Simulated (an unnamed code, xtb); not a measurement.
Molecule: AlH2, net charge 1, singlet state. SMILES: [AlH2+]

Atoms: Al1, H2, H3. Bonds: Al1-H2, Al1-H3.

Optimised bond lengths (Å) and angles (degrees) at several levels: GFN2-xTB with xtb; r2SCAN/def2-TZVP with the unnamed code; B3LYP-D3(BJ)/def2-TZVP with the unnamed code; wB97X-V/def2-TZVP with the unnamed code; MP2/def2-TZVP with the unnamed code.

```
coordinate  GFN2-xTB  r2SCAN/def2-TZVP  B3LYP-D3(BJ)/def2-TZVP  wB97X-V/def2-TZVP  MP2/def2-TZVP
----------  --------  ----------------  ----------------------  -----------------  -------------
Al1-H2         1.525        (withheld)                   1.549              1.547          1.543
H2-Al1-H3      180.0        (withheld)                   180.0              180.0          180.0
```

Question: What belongs in the gaps?

Answer: 
- Al1-H2, r2SCAN/def2-TZVP: 1.552
- H2-Al1-H3, r2SCAN/def2-TZVP: 180.0
